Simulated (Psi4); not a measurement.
Torsional profile of C12H12Si, SMILES [SiH3]c1cccc(-c2ccccc2)c1. Scanned: dihedral C5–C6–C7–C8; all other coordinates were relaxed at GFN2-xTB. Points at φ and −φ are mirror images.

Geometry of the scan point at -80° (Å):
```
25

Si    -3.8750    -1.1258     0.4844
C     -2.4441     0.0499     0.1237
C     -2.6891     1.3877    -0.1760
C     -1.6513     2.2621    -0.4405
C     -0.3421     1.8136    -0.4134
C     -0.0703     0.4822    -0.1242
C      1.3256    -0.0058    -0.0717
C      2.0111    -0.3067    -1.2427
C      3.3089    -0.7830    -1.1901
C      3.9324    -0.9671     0.0324
C      3.2524    -0.6762     1.2030
C      1.9535    -0.2029     1.1524
C     -1.1230    -0.3816     0.1492
H     -3.3375    -2.4527     0.7880
H     -4.7504    -1.1936    -0.6891
H     -4.6380    -0.6182     1.6284
H     -3.7086     1.7470    -0.1994
H     -1.8600     3.2984    -0.6661
H      0.4742     2.4918    -0.6183
H      1.5210    -0.1624    -2.1952
H      3.8343    -1.0137    -2.1055
H      4.9458    -1.3389     0.0729
H      3.7347    -0.8210     2.1590
H      1.4187     0.0228     2.0642
H     -0.9014    -1.4146     0.3811
```

Level of theory: PBE-D3(BJ)/def2-SVP // GFN2-xTB (Psi4).

Scanned values (°): -160, -140, -120, -100, -80, -60, -40, -20, 0, 20, 40, 60, 80, 100, 120, 140, 160, 180.

Locate the minima and the barriers on this grid.

Lower than their neighbours: -140° (0.0 kcal/mol), -40° (0.0 kcal/mol), 40° (0.0 kcal/mol), 140° (0.0 kcal/mol). Higher than their neighbours: -100° (2.6 kcal/mol), 0° (1.2 kcal/mol), 100° (2.6 kcal/mol), 180° (1.2 kcal/mol). The whole profile spans 2.6 kcal/mol.
